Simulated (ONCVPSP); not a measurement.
# potassium ONCV: all-electron and pseudo phase curves

- Element: K
- Generator: ONCVPSP 4.0.1
- Type: optimised norm-conserving Vanderbilt (ONCV)
- Functional: PBE
- Relativity: scalar-relativistic
- Frozen core: [Ne]
- Valence charge: 9
- Reference configuration: 3s2 3p6 3d1
- Partial waves: 3s: rc 1.25 bohr, ncon 4, nbas 7, qcut 4.3 1/bohr, 2 projectors, debl 3.8 Ha; 3p: rc 1.75 bohr, ncon 4, nbas 8, qcut 8 1/bohr, 2 projectors, debl 0.4 Ha; 3d: rc 4.00 bohr, ncon 3, nbas 7, qcut 2.7 1/bohr, 2 projectors, debl 2 Ha
- Local potential: polynomial inside 1.00 bohr (lpopt 5, dvloc0 0 Ha)
- Core correction: none

In the p channel the program set the typed energies aside and used -0.746, 0.250 Ha.

The phase is arctan(r·R′/R) of the radial function R(r), unwrapped; energies in Ha, scanned from -3 to 5 Ha. A pole is an energy at which the radial function vanishes at the test radius. The pseudo phase is shifted by a multiple of π to meet the all-electron one at the reference energy, and phase errors are pseudo minus all-electron; the curves can meet again beyond the range given. Levels narrower than the energy grid can be missing from the lists of poles.

```json
{"channel": "s", "radius (bohr)": "1.27", "reference energy (Ha)": "-1.35", "poles, all-electron": "1.96", "poles, pseudo": "1.96", "unbroken range about the reference energy with phases within 0.05 rad": "the whole range", "phase error 1 Ha above the reference energy (rad)": "-0.000"}
{"channel": "p", "radius (bohr)": "1.78", "reference energy (Ha)": "-0.75", "poles, all-electron": "0.10", "poles, pseudo": "0.10", "unbroken range about the reference energy with phases within 0.05 rad": "the whole range", "phase error 1 Ha above the reference energy (rad)": "+0.000"}
{"channel": "d", "radius (bohr)": "4.06", "reference energy (Ha)": "-0.02", "poles, all-electron": "0.11, 1.00, 2.61, 4.86", "poles, pseudo": "0.18, 1.02, 2.59", "unbroken range about the reference energy with phases within 0.05 rad": "-0.1 to 0.0", "phase error 1 Ha above the reference energy (rad)": "+0.021"}
```

Phases in the p channel:

| E (Ha) | all-electron | pseudo |
| --- | --- | --- |
| -2.98 | 1.181 | 1.181 |
| -2.54 | 1.098 | 1.098 |
| -2.10 | 0.946 | 0.946 |
| -1.66 | 0.582 | 0.582 |
| -1.22 | -0.359 | -0.359 |
| -0.78 | -1.135 | -1.135 |
| -0.34 | -1.425 | -1.425 |
| 0.10 | -1.570 | -1.570 |
| 0.54 | -1.671 | -1.671 |
| 0.98 | -1.767 | -1.767 |
| 1.42 | -1.883 | -1.883 |
| 1.86 | -2.067 | -2.068 |
| 2.30 | -2.452 | -2.456 |
| 2.74 | -3.271 | -3.283 |
| 3.18 | -3.977 | -3.987 |
| 3.62 | -4.281 | -4.288 |
| 4.06 | -4.427 | -4.433 |
| 4.50 | -4.512 | -4.518 |
| 4.94 | -4.569 | -4.575 |

The ONCVPSP run behind this needed 4.5 s of wall time on one thread (processor not recorded).
